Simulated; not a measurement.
Species: the astatine ion At25+. Configuration: [Kr] 4d10 4f14 (the NIST ground configuration).

All-electron calculation, non-relativistic Kohn-Sham, LB94 model potential, spin-polarised, spherical densities, point nucleus; relativity is left out, which matters for an element this heavy. Program: a radial shooting solver on a logarithmic mesh with Libxc functionals.

Energy parts (hartree):
kinetic: 21037.9072
electron-nucleus: -48517.4359
Hartree: 6824.3845
(The LB94 potential has no energy functional, so no total or exchange-correlation energy is given.)

Orbitals (lengths in bohr, moments of r in powers of bohr; <r^-3> diverges for s and p1/2; r(max) is where P^2 peaks):
1s: occ. 2; eigenvalue (hartree) -3162.209; r(max) 0.01182; <r^4> 4.495e-07; <1/r> 84.49
2s: occ. 2; eigenvalue (hartree) -558.4764; r(max) 0.06403; <r^4> 0.00007117; <1/r> 19.97
2p: occ. 6; eigenvalue (hartree) -539.8643; r(max) 0.04959; <r^-3> 22070; <r^4> 0.00004427; <1/r> 20.02
3s: occ. 2; eigenvalue (hartree) -153.6819; r(max) 0.1739; <r^4> 0.002338; <1/r> 7.807
3p: occ. 6; eigenvalue (hartree) -144.6689; r(max) 0.1632; <r^-3> 4911; <r^4> 0.002044; <1/r> 7.773
3d: occ. 10; eigenvalue (hartree) -127.8069; r(max) 0.1275; <r^-3> 886.6; <r^4> 0.001327; <1/r> 7.719
4s: occ. 2; eigenvalue (hartree) -53.19064; r(max) 0.3830; <r^4> 0.04735; <1/r> 3.483
4p: occ. 6; eigenvalue (hartree) -49.14344; r(max) 0.3804; <r^-3> 1222; <r^4> 0.04926; <1/r> 3.409
4d: occ. 10; eigenvalue (hartree) -41.63741; r(max) 0.3690; <r^-3> 201.4; <r^4> 0.05256; <1/r> 3.260
4f: occ. 14; eigenvalue (hartree) -31.36583; r(max) 0.3169; <r^-3> 49.87; <r^4> 0.05615; <1/r> 3.019

The highest occupied level is 4f at -853.51 eV. The density falls to 0.001 e/bohr^3 at r = 1.29 bohr.

The run behind this took 0.3 s on one thread (processor not recorded).
